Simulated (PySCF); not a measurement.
Screening by computed properties: pick the candidate that meets the target.

Each SMILES stands for a single optimised conformer of the isolated species, non-relativistic unless stated; the electronic structure was computed with PySCF and density fitting.

Dipoles, sizes and rotational constants follow the conformer. The torsions of the flexible species, by atom-mapped SMILES:
- `[CH:1]#[C:2][P:3]([CH2:4][CH:5]=[CH2:6])[C:7](=[O:8])[O:9][CH3:10]`: C2–P3–C4–C5 -70°, P3–C4–C5–C6 -112°, C2–P3–C7–O8 -121°, P3–C7–O9–C10 178°
- `[CH:1]#[C:2][c:3]1[cH:4][cH:5][c:6]([CH3:7])[c:8]([C:9](=[O:10])[Cl:11])[cH:12]1`: C6–C8–C9–O10 14°
- `[CH3:1][O:2][Si@@H:3]([SiH3:4])[C:5]([F:6])([F:7])[F:8]`: C1–O2–Si3–Si4 -169°, O2–Si3–C5–F6 -60°
- `[CH3:1][CH:2]([CH3:3])/[CH:4]=[CH:5]/[SiH2:6][SiH3:7]`: C1–C2–C4–C5 120°, C4–C5–Si6–Si7 112°
- `[CH:1]#[C:2][CH2:3][P:4]([CH:5]=[CH2:6])[C:7](=[O:8])[O:9][CH3:10]`: C2–C3–P4–C5 -82°, C3–P4–C5–C6 31°, C3–P4–C7–O8 -28°, P4–C7–O9–C10 176°

Task: Wanted: HOMO–LUMO gap above 5.4 eV (PBE0/pcSseg-1) and smallest rotational constant below 0.7 GHz (GFN2-xTB), at GFN2-xTB geometries. Which candidate meets both?
A. `C#CP(CC=C)C(=O)OC`
B. `C#CC#CC#N`
C. `CO[Si@@H]([SiH3])C(F)(F)F`
D. `C#Cc1ccc(C)c(C(=O)Cl)c1`

Result: A. Computed values:
```
                  species  HOMO–LUMO gap  smallest rotational constant
  C#Cc1ccc(C)c(C(=O)Cl)c1        4.96 eV                     0.413 GHz
                C#CC#CC#N        5.83 eV                     1.348 GHz
        C#CP(CC=C)C(=O)OC        6.68 eV                     0.564 GHz
CO[Si@@H]([SiH3])C(F)(F)F        7.97 eV                     0.792 GHz
```

Task: Wanted: dipole moment between 2 D and 4 D (PBE0/pcSseg-1) and HOMO energy below -7.1 eV (PBE0/pcSseg-1), at GFN2-xTB geometries. Which candidate meets both?
A. `C#CP(CC=C)C(=O)OC`
B. `C(/C=C/[SiH2][SiH3])(C)C`
C. `C#CCP(C=C)C(=O)OC`
D. `C#CC1=CC(C(=O)Cl)=C(C)C=C1`
E. `C#CC#CC#N`

Result: D. Computed values:
```
                   species  dipole moment  HOMO energy
  C(/C=C/[SiH2][SiH3])(C)C         1.27 D     -7.39 eV
         C#CP(CC=C)C(=O)OC         1.67 D     -7.01 eV
         C#CCP(C=C)C(=O)OC         2.28 D     -6.87 eV
C#CC1=CC(C(=O)Cl)=C(C)C=C1         3.51 D     -7.25 eV
                 C#CC#CC#N         4.62 D     -8.34 eV
```

Run times: 6 timed runs behind this (PBE0/pcSseg-1 NMR shielding; inputs of 7 to 21 atoms) needed 10 s to 2.4 min of wall time each (median 56 s), on one thread of AMD EPYC 9R45 or Arm Neoverse V1 (where recorded). Some hosts were shared with other jobs, which can slow a run.
